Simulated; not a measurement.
Computed with an electronic-structure code on PBE0-D4/def2-TZVP structures; ΔE is electronic, products minus reactants. CBS: MP2 limit from def2 TZ/QZ plus the TZ coupled-cluster correction, frozen cores. DFT in def2-TZVPP. One conformer a species, not always the lowest.

Consider the substitution at a C–B bond: `CBSCN` + `O[SiH2]B(O)F` → `CO[SiH2]B(O)F` + `BSCN`.

`CBSCN`:

Z-matrix (Å, degrees):
```
C
B 1 1.560
H 1 1.096 2 109.7
H 1 1.091 2 114.8 3 -122.3
H 1 1.096 2 109.7 3 115.2
S 2 1.769 1 121.3 3 122.2
H 2 1.202 1 121.1 3 -57.7
C 6 1.855 2 103.0 1 -178.4
N 8 1.425 6 116.9 2 73.8
H 8 1.089 6 106.6 2 -49.6
H 8 1.091 6 104.7 2 -164.3
H 9 1.012 8 111.1 6 -62.5
H 9 1.012 8 111.7 6 58.1
```

`O[SiH2]B(O)F`:

Cartesian coordinates in Å:
```
O -1.892 -0.440 -0.932
Si -0.391 -0.897 -0.410
B 0.571 0.655 0.488
O 1.684 0.466 1.222
F 0.104 1.905 0.337
H -1.982 0.449 -1.277
H -0.600 -2.027 0.529
H 0.451 -1.392 -1.539
H 2.055 1.281 1.582
```

`CO[SiH2]B(O)F`:

Z-matrix (Å, degrees):
```
C
O 1 1.410
H 1 1.091 2 108.5
H 1 1.096 2 111.3 3 -119.4
H 1 1.096 2 111.2 3 119.4
Si 2 1.659 1 123.2 3 179.4
B 6 2.029 2 100.2 1 -180.0
H 6 1.493 2 110.4 1 59.0
H 6 1.493 2 110.4 1 -58.9
O 7 1.347 6 118.7 2 -0.1
F 7 1.327 6 124.0 2 179.9
H 10 0.964 7 111.3 6 0.0
```

`BSCN`:

Z-matrix (Å, degrees):
```
C
S 1 1.823
N 1 1.441 2 111.2
H 1 1.098 2 104.5 3 -125.3
H 1 1.090 2 107.9 3 119.8
B 2 1.757 1 103.7 3 -70.5
H 3 1.013 1 110.6 2 174.3
H 3 1.012 1 111.1 2 -65.6
H 6 1.193 2 116.3 1 178.6
H 6 1.192 2 120.7 1 -2.5
```

CCSD(T)/CBS gives +25.0 kcal/mol.

Problem. Another level gave +24.5 kcal/mol. Which?
A. ωB97X-V/def2-TZVPP
B. B2PLYP/def2-TZVPP
C. HF/def2-TZVPP
D. r2SCAN-D4/def2-TZVPP

Solution. B. B2PLYP 24.5, r2SCAN-D4 25.9, HF/def2-TZVPP 21.9, ωB97X-V 23.4 kcal/mol.

Largest T1 diagnostic among the species: 0.013.

In def2-TZVPP, CCSD(T) changes the Hartree–Fock value by +2.5 kcal/mol (the triples alone add +0.3 kcal/mol) and MP2 changes it by +4.0 kcal/mol.

CCSD(T)/CBS has its own doubt, a few kJ/mol and more with outer-core shells, so smaller differences from it don't rank the levels.

Wall times of runs on species here (9 to 13 atoms): PBE0-D4/def2-TZVPP single point (4 runs), 2.5 to 3.4 s each on 2 to 4 threads; r2SCAN-D4/def2-TZVPP single point (4 runs), 4.1 to 6 s each on 2 to 4 threads; wB97X-V/def2-TZVPP single point (4 runs), 7 to 10 s each on 2 to 4 threads; PBE0-D4/def2-TZVP relaxation (4 runs), 41 to 71 s each on 2 to 4 threads; PBE0-D4/def2-TZVP vibrational analysis (2 runs), 2.2 to 2.4 min each on 2 threads; CCSD(T)/def2-TZVPP single point (4 runs), 89 s to 6 min each on 2 to 4 threads. They ran on Arm Neoverse V1 or Arm Neoverse V2. The hosts were shared, and the program was a development build.
